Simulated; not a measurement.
`BOC[SiH3]` + H₂O → `BOCO` + SiH₄ at 600 K and 1 bar (formal hydrolysis of a C–Si bond).

Computed with an electronic-structure code on PBE0-D4/def2-TZVP structures; ΔE is electronic, products minus reactants. CCSD(T)/CBS is the MP2 limit (def2-TZVPP, def2-QZVPP) plus CCSD(T) − MP2 in def2-TZVPP, frozen cores. This one scheme is used for every species. One conformer a species, not always the lowest.

| species | CCSD(T)/CBS energy (Eh) | H − E (kJ/mol) | S (J/(mol·K)) |
| --- | --- | --- | --- |
| `BOC[SiH3]` | -431.31867 | 264.2 | 411.4 |
| H₂O | -76.37941 | 76.8 | 212.8 |
| `BOCO` | -216.22063 | 227.9 | 361.4 |
| SiH₄ | -291.46306 | 108.7 | 242.3 |

H − E and S are ideal-gas, rigid-rotor, harmonic terms from PBE0-D4/def2-TZVP, for one conformer and one mirror image of each species. 1 Eh = 2625.50 kJ/mol, R = 8.31446 J/(mol·K).

Question: By hand: ΔE, ΔH, ΔS and ΔG.

Answer: ΔE = (-216.22063) + (-291.46306) − (-431.31867) − (-76.37941) = 0.01439 Eh = 37.8 kJ/mol. Δ(H − E) = 227.9 + 108.7 − 264.2 − 76.8 = -4.4, so ΔH = 33.4 kJ/mol. ΔS = 361.4 + 242.3 − 411.4 − 212.8 = -20.5 J/(mol·K). ΔG = 33.4 − 600 × (-20.5)/1000 = 45.7 kJ/mol.

Question: By hand: the equilibrium constant, and the temperature at which ΔG would vanish if ΔH and ΔS stayed fixed.

Answer: log₁₀ K = −ΔG/(RT ln 10) = -4.0. ΔH and −TΔS have one sign here, so there is no such temperature.

TΔS isn't small against ΔH here. A doubt of 5 kJ/mol in ΔE shifts log₁₀ K by 0.4 here. Other conformers and mirror images would add mixing entropy, several J/(mol·K) or more a flexible species. These are equilibria of isolated gas molecules and say nothing of rates. Largest T1 diagnostic: 0.014 (customary marks: 0.02 for closed shells, 0.045 for open ones).

Wall times of runs on species here (3 to 11 atoms): PBE0-D4/def2-TZVPP single point (4 runs), 0.2 to 3.6 s each; PBE0-D4/def2-TZVP relaxation (4 runs), 0.8 to 38 s each; MP2/def2-QZVPP single point (2 runs), 20 to 30 s each; PBE0-D4/def2-TZVP vibrational analysis (4 runs), 0.8 s to 2.8 min each. They ran on 2 threads of Arm Neoverse V1 or Intel Xeon Platinum 8375C (where recorded). Some hosts were shared with other jobs. The program was a development build.
